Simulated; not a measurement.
Coupled-cluster diagnostics for Co2(CO)8 unbridged (Co₂C₈O₈).

Geometry of the singlet (r2SCAN-D4/def2-SVP):

| atom | x (Å) | y (Å) | z (Å) |
| --- | --- | --- | --- |
| C1 | -1.5082 | 0.9418 | 0.7203 |
| C2 | -1.1970 | -1.4022 | 2.0069 |
| C3 | 0.5016 | 0.9157 | 2.5130 |
| C4 | 1.2515 | -1.1196 | 0.9210 |
| C5 | -0.8679 | -1.2898 | -1.1241 |
| C6 | 1.5214 | -0.6195 | -2.1724 |
| C7 | -0.8240 | 1.1070 | -2.3471 |
| C8 | 1.1197 | 1.4647 | -0.5178 |
| Co9 | -0.1946 | -0.1356 | 1.2528 |
| Co10 | 0.1930 | 0.1342 | -1.2530 |
| O11 | -2.3909 | 1.6405 | 0.4810 |
| O12 | -1.8219 | -2.1800 | 2.5727 |
| O13 | 0.9095 | 1.5421 | 3.3829 |
| O14 | 2.1882 | -1.7801 | 0.8161 |
| O15 | -1.5495 | -2.2168 | -1.1521 |
| O16 | 2.3445 | -1.0637 | -2.8363 |
| O17 | -1.4243 | 1.7074 | -3.1183 |
| O18 | 1.7486 | 2.3539 | -0.1457 |

Correlated methods freeze 26 core orbitals; core or outer-core shells of Co are correlated, in sets that lack core-valence functions.

**Question.** Estimate the CCSD(T) correlation energy, the shares of MP2 and (T), T1 and the reference's ⟨S²⟩ for: charge 0, singlet, own geometry in def2-SVP; and the rough time on 2 threads of AMD EPYC 7R13 on a shared host and a share (18 GiB) of an NVIDIA H100 80GB HBM3.

**Answer.** 
```csv
state,basis,correlation (eV),MP2 share (%),(T) share (%),T1,⟨S²⟩ (pure),wall time,remarks
"charge 0, singlet, own geometry",def2-SVP,-102.499,102.0,5.5,0.054,0.00 (0.00),33 s,"large T1, restricted SCF unstable"
```
Customary marks for T1 are 0.02 (closed shells), 0.045 (open shells) and about 0.05 (3d metals). T1 exceeds 0.02 in 1 of 1 rows and 0.045 in 1; the higher it lies, the less the single-reference result can be trusted.
